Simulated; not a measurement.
Reactions of CH7BFGeN (`N[B]([GeH3])CF`).

Computed with an electronic-structure code on PBE0-D4/def2-TZVP structures; ΔE is electronic, products minus reactants. CBS: MP2 limit from def2 TZ/QZ plus the TZ coupled-cluster correction, frozen cores. This one scheme is used for every species. For Ga, Ge outer-core shells are correlated without core-valence functions, which leaves a few kJ/mol of doubt a bond. Scalar relativity is left out up to krypton. Each species was taken in one conformer, which may not be the lowest. Close contacts that the SMILES don't draw, and that count in the energies: H···Si 1.61 Å in `ClC1[SiH2][SiH2]1`.

Q: Order these by ΔE at CCSD(T)/CBS, lowest first. (Estimate.)
A. `N[B]([GeH3])CF` + `C=C[SiH3]` → `FC/C=C/[SiH3]` + `N[BH][GeH3]`
B. `N[B]([GeH3])CF` + `BC(=C)O` → `BC(=C)[O][GeH3]` + `NBCF`
C. `N[B]([GeH3])CF` + `[Cl][GaH][Cl]` → `[Cl][GaH][GeH3]` + `NB(Cl)CF`
D. `N[B]([GeH3])CF` + `[SiH3]OC1CO1` → `[GeH3][O]C1CO1` + `NB([SiH3])CF`
E. `N[B]([GeH3])CF` + `ClC1[SiH2][SiH2]1` → `NB(Cl)CF` + `[GeH3][CH]1[SiH2][SiH2]1`
F. `N[B]([GeH3])CF` + `OC(O)O` → `OC(O)[O][GeH3]` + `NBCF`
G. `N[B]([GeH3])CF` + `[SiH3]Cl` → `N[B]([SiH3])[GeH3]` + `FCCl`

A: E (-2.18 eV), F (-0.43 eV), B (-0.34 eV), C (-0.06 eV), A (+0.14 eV), D (+0.74 eV), G (+1.60 eV).

Largest T1 diagnostic: 0.015, for `ClC1[SiH2][SiH2]1`.

Wall times of runs on species here (4 to 12 atoms): PBE0-D4/def2-TZVP relaxation (19 runs), 5.5 to 92 s each; PBE0-D4/def2-TZVP vibrational analysis (12 runs), 9.5 s to 6.5 min each. They ran on 2 to 4 threads of various AMD EPYC, Arm Neoverse and Intel Xeon processors (where recorded). Some hosts were shared with other jobs. The program was a development build.
